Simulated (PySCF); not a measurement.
A search over the determinants of HAt⁺

Unrestricted PBE0; H cc-pVTZ, At cc-pVTZ-PP with ECP60; scalar-relativistic core potentials (PySCF 2.14). Outer shells of the fragments: H 1s1; At+ 5d10 6s2 6p4.

Followed along the bond (rough minima from three points):

```csv
2Ms+1,unpaired,⟨S²⟩ at the start,R at minimum (Å),Te (eV)
2,π ↑,0.75,1.72,0.00
4,"σ ↑, π ↑↑",3.75,none in the scan,≤ 3.81
```

Solutions found at the starting distance of 1.845 Å, counted from the lowest of them; the search is not exhaustive and high or unbound solutions are not listed, so other states can lie among these:

```tsv
2Ms+1	unpaired	term	E (eV)	⟨S²⟩	⟨Lz²⟩	μ (D)
2	π ↑	²Π	0.00	0.75	1.01	-0.98
2	σ ↑	²Σ⁺	3.25	0.75	0.00	-2.14
4	σ ↑, π ↑↑	⁴Σ⁻	4.15	3.75	0.00	0.56
2	σ ↓, π ↑↑	mixed	4.48	1.76	0.00	0.39
2	σ ↑, π ↑↓	mixed	4.71	1.76	2.02	0.47
4	σ ↑↑, π ↑	⁴Π	5.71	3.75	1.01	-0.66
```

A term symbol is given only where ⟨S²⟩ and ⟨Lz²⟩ are close to those of a pure state; real π, δ and φ orbitals otherwise mix terms. A positive dipole points towards At; it is taken about the centre of mass and depends on that origin.

Spin–orbit coupling is left out, which matters for elements this heavy, above all for dissociation energies. Counting both spins, an empty level lies below a filled one in some of these solutions, because spin and occupation are held.

Run time: the PySCF run behind this (2 atoms in its input) took 8.4 s of wall time on one thread (processor not recorded).
